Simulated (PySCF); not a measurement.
A species of formula C2H9SbSi has this rotational fingerprint, computed with PBE0-D3(BJ)/def2-SVP geometry optimisation, gas phase, def2 core potentials past Kr (PySCF 2.14.0):

- Rotational constants: A = 5180, B = 1445, C = 1257 MHz
- Dipole components: |μa| = 0.35 D, |μb| = 0.29 D, |μc| = 0.62 D
- Inertial defect: -45.25 u·Å²
- κ: -0.90

Question: Which structure is it? (One computed conformer of each.)
A. `[CH3:1][SbH:2][CH2:3][SiH3:4]` with C1–Sb2–C3–Si4 76°
B. `[CH3][Sb]([CH3])[SiH3]` (SbMe2(SiH3))

Answer: A. It is [CH3][SbH][CH2][SiH3], a near-prolate asymmetric top, point group C1. The candidates at the same level (rigid rotor, commonest isotopes):

| SMILES | A (MHz) | B (MHz) | C (MHz) | μa (D) | μb (D) | μc (D) | Δ (u·Å²) | point group | rotor |
| --- | --- | --- | --- | --- | --- | --- | --- | --- | --- |
| [CH3][Sb]([CH3])[SiH3] | 3461 | 2035 | 1823 | 0.73 | 0.00 | 0.63 | -117.15 | near Cs | asymmetric top |
| [CH3][SbH][CH2][SiH3] | 5180 | 1445 | 1257 | 0.35 | 0.29 | 0.62 | -45.25 | C1 | near-prolate asymmetric top |

`[CH3][Sb]([CH3])[SiH3]` has C 45 % too high. No structure here is proved a minimum.

Timing: of two timed runs behind this (PBE0-D3(BJ)/def2-SVP geometry optimisation; inputs of 13 atoms), the shorter took 22 s of wall time and the longer 36 s, on one thread of Arm Neoverse V2 or Intel Xeon 6975P-C. The hosts were shared with other jobs, which can slow a run.
